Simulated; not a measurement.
The numbers below are computed, except where a source is named.
Species: Bk4+. Configuration: [Rn] 5f6 7p1 (not the ground configuration). Level of theory: scalar-relativistic Kohn-Sham, r2SCAN, spin-polarised, spherical densities, finite nucleus; open shells are filled with parallel spins first (spin-orbit coupling, left out, can overturn this in heavy ions); meta-GGA in the generalised Kohn-Sham scheme; Fermi nuclear charge, rms radius 5.82 fm (estimated from 0.836 A^(1/3) + 0.57 fm) (a radial shooting solver on a logarithmic mesh with Libxc functionals).

Normalised radial functions P(r) = r R(r), r in bohr:

r	6p up
0.0006062	0.0014
0.0008281	0.0022
0.001131	0.0037
0.001546	0.0060
0.002129	0.0098
0.002908	0.0159
0.003973	0.0255
0.005471	0.0408
0.007474	0.0628
0.01021	0.0934
0.01395	0.1315
0.01921	0.1711
0.02624	0.1920
0.03585	0.1655
0.04898	0.0623
0.06745	-0.1130
0.09215	-0.2526
0.1259	-0.1962
0.172	0.1018
0.2369	0.3627
0.3236	0.1635
0.4421	-0.3621
0.6088	-0.4963
0.8317	0.1078
1.136	0.8185
1.552	0.9458
2.138	0.5524
2.92	0.1775
3.99	0.0306
5.45	0.0022
7.506	0.0000
10.25	0.0000

6p up: eigenvalue -72.476 eV, 4 radial nodes at r = 0.0554, 0.157, 0.358, 0.797 bohr, <r> = 1.53 bohr, 90 % of the charge inside 2.17 bohr.

The run behind this took 0.29 s on one thread (processor not recorded).
